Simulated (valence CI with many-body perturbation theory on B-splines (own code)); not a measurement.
# Sensitivity of CI+MBPT for At LIV

Calculated by configuration interaction combined with many-body perturbation theory (CI+MBPT): four valence electrons over a frozen Dirac-Fock core [Ar] 3d10, radial functions for each j: 6 s, 6 p, 5 d, 3 f, 1 g, with the one-electron correlation potential Σ1 (screened to all orders), the two-electron term Σ2, the three-electron term Σ3, Breit, model QED; selected single and double excitations, second order for the rest, scaled by the run's own slope (own B-spline code, finite nucleus).

No measured spectrum was set against this ion. As an estimate, large intervals hold to a few tenths of a per cent, small ones and those within an open d or f shell to about a per cent.

The reference run has the lowest level (4s^2 4p1/2^2) J=0 and an ionisation energy of 3314.20 eV. Its largest variational space holds 9998 state functions.

Levels are named by their leading jj configuration (3d3/2^4 stands for four electrons in 3d with j = 3/2), which in mixed levels can hold well under half, so a name can repeat and another be missing. Letters in brackets count levels of one name in rising energy.

Changed runs:
A. scale of Σ2 1 → 1.2
B. orbitals per symmetry with explicit Σ2 and valence Breit (the others get mean screening factors) 5 → 3; scale of Σ1 1 → 0
C. highest l in the core sums 6 → 7
D. start configuration 4s2 4p2 → 4s2 5p2 (bad on purpose)

Excitation energies of the reference run in cm⁻¹, and shifts in cm⁻¹:

```tsv
Level	Reference	A	B	C
(4s^2 4p1/2 4p3/2) J=1	1590300	+461	-3026	-8.8
(4s^2 4p1/2 4p3/2) J=2	1632440	+355	-3032	-8.7
(4s 4p1/2^2 4p3/2) J=2	2605930	+537	-1782	+4.7
(4s 4p1/2^2 4p3/2) J=1	2749760	-499	-1742	+5.0
(4s^2 4p1/2 4d3/2) J=2	3141960	+160	-528	+5.4
(4s^2 4p3/2^2) J=2	3255070	+767	-6045	-17
(4s^2 4p1/2 4d3/2) J=1	3328050	-1699	-605	+5.8
(4s^2 4p3/2^2) J=0	3345840	+523	-6037	-17
(4s^2 4p1/2 4d5/2) J=2	3575730	-805	-1765	-0.5
(4s^2 4p1/2 4d5/2) J=3	3584930	-563	-1754	-0.3
(4s 4p1/2 4p3/2^2) J=2 [a]	4161080	+1079	-4718	-4.0
(4s 4p1/2^2 4d3/2) J=1	4169390	+99	+724	+19
Ionisation energy (eV)	3314.20	+0.07	-2.04	-0.0085
```

Run D: It gave no result: the start configuration must fill the lowest shells above the core. The program said: "5p is not the lowest shell of its kind above the core".

Timing: 4 of the runs behind this took 21 to 24 s of wall time each, on one thread of Arm Neoverse V2. The hosts were shared, so the times are rough.
